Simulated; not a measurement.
Values are calculated unless marked as measured or tabulated.
The nuclear charge of neutral lawrencium is varied continuously with 103 electrons held in [Rn] 5f14 7s2 7p1. Code: a radial shooting solver on a logarithmic mesh with Libxc functionals. Model: scalar-relativistic Kohn-Sham, PBE, spin-polarised, spherical densities, finite nucleus; open shells are filled with parallel spins first (spin-orbit coupling, left out, can overturn this in heavy ions); Fermi nuclear charge, rms radius 5.95 fm (estimated from 0.836 A^(1/3) + 0.57 fm). By the Hellmann-Feynman theorem dE/dZ = E(electron-nucleus)/Z, the electronic potential at the nucleus (averaged over a nucleus of fixed radius). The scalar-relativistic energy here is not variational (the density holds large components alone), so the two differ by a part that grows with Z.

Z,E (hartree),E(electron-nucleus)/Z (hartree),HOMO,e(HOMO) (eV),<r> HOMO (bohr)
102.8,-37300.3935,-940.497,7p,-1.214,5.559
103,-37491.9845,-943.915,7p,-2.120,5.140
103.2,-37684.2867,-947.341,7p,-3.116,4.826
103.4,-37877.3019,-950.777,7p,-4.193,4.576
103.6,-38071.0325,-954.223,7p,-5.340,4.368
103.8,-38265.4805,-957.679,7p,-6.554,4.190
104,-38460.6483,-961.146,7p,-7.829,4.036

The central difference of E at Z = 103 is -959.733 hartree, to compare with the third column; the second derivative is -17.8 hartree.

Run times: 7 timed runs behind this took 0.27 to 0.29 s of wall time each (median 0.28 s), on one thread (processor not recorded).
